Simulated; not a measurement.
Program: an electronic-structure code.

`O[SiH](F)C[SiH3]`. Charge 0, multiplicity 1. Geometry: relaxed with PBE0-D4/def2-TZVP. It is one conformer, not always the lowest.

```xyz
12

O    -0.709   -2.626    0.132
Si   -0.110   -1.192    0.635
F    -1.011   -0.624    1.830
C    -0.084    0.104   -0.687
Si    0.565    1.783   -0.155
H    -1.562   -2.649   -0.304
H     1.229   -1.494    1.177
H     0.538   -0.267   -1.510
H    -1.097    0.238   -1.085
H     0.721    2.673   -1.337
H     1.892    1.634    0.499
H    -0.372    2.421    0.804
```

Problem. What is the dipole moment at r2SCAN/def2-TZVPP? (An estimate is asked.)

Solution. The calculation gave: 2.30 D, with components (-0.77, -0.04, -2.16) D in this frame, pointing from negative to positive charge.

Problem. And with PBE, B3LYP, ωB97M-V? (Estimate.)

Solution. The calculation gave: PBE 2.25 D, B3LYP 2.28 D, ωB97M-V 2.29 D.

Problem. Give the Mulliken charges with r2SCAN, ωB97M-V, PBE in def2-TZVPP. (Estimate.)

Solution. The calculation gave: 
```csv
atom,r2SCAN,ωB97M-V,PBE
O1,-0.41,-0.38,-0.35
Si2,0.73,0.67,0.61
F3,-0.33,-0.31,-0.28
C4,-0.34,-0.45,-0.31
Si5,0.28,0.17,0.19
H6,0.20,0.17,0.19
H7,-0.10,-0.05,-0.10
H8,0.09,0.13,0.11
H9,0.08,0.12,0.10
H10,-0.07,-0.03,-0.05
H11,-0.07,-0.03,-0.05
H12,-0.06,-0.02,-0.04
```

B3LYP here is the variant with VWN-RPA as its local correlation; programs differ in this.

Wall-clock times of runs on this molecule (12 atoms): PBE0-D4/def2-TZVPP single point, 5.5 s; wB97M-V/def2-TZVPP single point, 21 s; PBE0-D4/def2-TZVP relaxation, 72 s. They ran on 4 threads of Arm Neoverse V1. The hosts were shared, so the times are rough. The program was a development build.
